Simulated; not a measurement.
Species: Og I. Configuration: [Rn] 5f14 6d10 7s2 7p6 (a chosen configuration; the ground configuration is not known).

Method: scalar-relativistic Kohn-Sham, exchange-only r2SCAN, spin-polarised, spherical densities, finite nucleus; meta-GGA in the generalised Kohn-Sham scheme; Fermi nuclear charge, rms radius 6.14 fm (estimated from 0.836 A^(1/3) + 0.57 fm); computed with a radial shooting solver on a logarithmic mesh with Libxc functionals.

Energy parts (hartree):
total: -54156.5617
kinetic: 75594.4035
electron-nucleus: -147828.8192
Hartree: 18824.6440
exchange: -746.7899

Orbitals (lengths in bohr, moments of r in powers of bohr; r(max) is where P^2 peaks):
| orbital | occ. | eigenvalue (hartree) | <1/r> | <r> | <r^2> | r(max) |
|---|---|---|---|---|---|---|
| 1s | 2 | -8191.795 | 217.3 | 0.008800 | 0.0001153 | 0.004485 |
| 2s | 2 | -1717.080 | 51.23 | 0.03706 | 0.001663 | 0.03067 |
| 2p | 6 | -1234.841 | 33.79 | 0.03876 | 0.001858 | 0.02959 |
| 3s | 2 | -467.5398 | 17.91 | 0.09756 | 0.01097 | 0.08994 |
| 3p | 6 | -339.6535 | 13.27 | 0.1092 | 0.01389 | 0.1005 |
| 3d | 10 | -270.5850 | 11.78 | 0.1015 | 0.01203 | 0.08396 |
| 4s | 2 | -138.1238 | 7.764 | 0.2081 | 0.04894 | 0.2001 |
| 4p | 6 | -96.79942 | 6.080 | 0.2382 | 0.06449 | 0.2288 |
| 4d | 10 | -70.48743 | 5.395 | 0.2467 | 0.06992 | 0.2322 |
| 4f | 14 | -47.22013 | 5.007 | 0.2331 | 0.06243 | 0.1951 |
| 5s | 2 | -38.25831 | 3.676 | 0.4083 | 0.1864 | 0.3973 |
| 5p | 6 | -24.41992 | 2.931 | 0.4785 | 0.2567 | 0.4621 |
| 5d | 10 | -14.59568 | 2.518 | 0.5352 | 0.3239 | 0.5060 |
| 5f | 14 | -5.73195 | 2.113 | 0.6112 | 0.4306 | 0.5449 |
| 6s | 2 | -8.21246 | 1.736 | 0.8061 | 0.7232 | 0.7694 |
| 6p | 6 | -4.16858 | 1.326 | 1.004 | 1.124 | 0.9365 |
| 6d | 10 | -1.32459 | 0.9995 | 1.302 | 1.921 | 1.146 |
| 7s | 2 | -1.01681 | 0.7240 | 1.812 | 3.682 | 1.624 |
| 7p | 6 | -0.24066 | 0.4678 | 2.710 | 8.385 | 2.270 |

The highest occupied level is 7p at -6.549 eV. The electron density at the nucleus is 7.182e+07 e/bohr^3 (large components only). Summed over all electrons, <r^2> = 98.56 bohr^2, which gives a Langevin (diamagnetic) susceptibility term of -78.1 x 10^-6 cm^3/mol. The density falls to 0.001 e/bohr^3 at r = 4.80 bohr.

Timing: the calculation behind this took 0.36 s of wall time on one thread (processor not recorded).
